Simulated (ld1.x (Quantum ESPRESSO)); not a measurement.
# Pseudopotential generation for barium (Ba): ultrasoft, PW91, scalar-relativistic.

ld1.x (Quantum ESPRESSO) 7.5 was run on this input:

```
&input
   title='Ba', zed=56., rel=1, dft='PW91', iswitch=3,
   config='[Xe] 4f-2 5d0.5 6s1.5 6p0',
   nld=4, rlderiv=4.90, eminld=-2.0, emaxld=5.0, deld=0.02
 /
 &inputp
   pseudotype=3, tm=.true., lloc=-1, rcloc=1.05,
   nlcc=.true.,
   which_augfun='PSQ', rmatch_augfun=0.55,
   file_pseudopw='Ba.UPF', file_wfcaegen='ae.wfc', file_wfcncgen='nc.wfc', file_beta='beta', file_chi='chi', file_wfcusgen='us.wfc'
 /
8
6S  1  0   1.50   0.00  3.70  4.25  0.0
6S  1  0   0.00   1.80  3.70  4.25  0.0
6P  2  1   0.00   0.00  3.50  4.50  0.0
6P  2  1   0.00   1.40  3.50  4.50  0.0
5D  3  2   0.50   0.00  0.75  1.00  0.0
5D  3  2   0.00   4.15  0.75  1.00  0.0
4F  4  3  -2.00  -0.05  2.90  3.80  0.0
4F  4  3  -2.00   1.90  2.90  3.80  0.0
 &test
   configts(1)='5d0.5 6s1.5 6p0'
 /
```

Command:

```bash
ld1.x < Ba.in > Ba.out
```

Resulting log (shortened: banner, matrices, multipoles, cross overlaps and the repeated all-electron block are left out):

```
[... start of the log left out ...]
     s(5S/5S) =  1.000000  <r> =   1.6405  <r2> =    3.0274  r(max) =   1.4728
     s(5P/5P) =  1.000000  <r> =   1.9274  <r2> =    4.2229  r(max) =   1.6689
     s(4D/4D) =  1.000000  <r> =   0.8003  <r2> =    0.7442  r(max) =   0.6957
     s(5D/5D) =  1.000000  <r> =   3.7275  <r2> =   17.2709  r(max) =   2.5210
     s(6S/6S) =  1.000000  <r> =   4.8860  <r2> =   27.1032  r(max) =   4.2087
     s(6P/6P) =  1.000000  <r> =   6.7717  <r2> =   52.4634  r(max) =   5.5409

     ------------------------ End of All-electron run ------------------------

     --------------------- Generating US pseudopotential ---------------------

      Generating local potential from pseudized AE potential:
      Matching radius rcloc =   1.0500

      Local pseudo, rcloc= 1.051 Estimated cut-off energy=    22.34 Ry

      Computing core charge for nlcc:

       r > 3.12 : true rho core
       r < 3.12 : rho core = a sin(br)/r    a=   0.63  b=   0.88

      Integrated core pseudo-charge :   2.73
      Wfc-us  6S rcutus= 4.262  Estimated cut-off energy=     6.81 Ry
      Wfc-us  6S rcutus= 4.262  Estimated cut-off energy=     6.22 Ry
      Wfc-us  6P rcutus= 4.480  Estimated cut-off energy=     8.46 Ry
      Wfc-us  6P rcutus= 4.480  Estimated cut-off energy=     6.76 Ry
      Wfc-us  5D rcutus= 1.000  Estimated cut-off energy=   165.92 Ry
      Wfc-us  5D rcutus= 1.000  Estimated cut-off energy=   197.05 Ry
      l=   2 integral=    0.000002028 r(ikk)     1.132750005

 %%%%%%%%%%%%%%%%%%%%%%%%%%%%%%%%%%%%%%%%%%%%%%%%%%%%%%%%%%%%%%%%%%%%%%%%%%%%%%
     Error in routine compute_chi (1):
     chi too large beyond r_c
 %%%%%%%%%%%%%%%%%%%%%%%%%%%%%%%%%%%%%%%%%%%%%%%%%%%%%%%%%%%%%%%%%%%%%%%%%%%%%%

     stopping ...
```

The run stopped because the function χ = (ε − T − V_loc)φ does not vanish beyond the cutoff radius.

The run took about 0.16 s on one core of a shared server CPU.
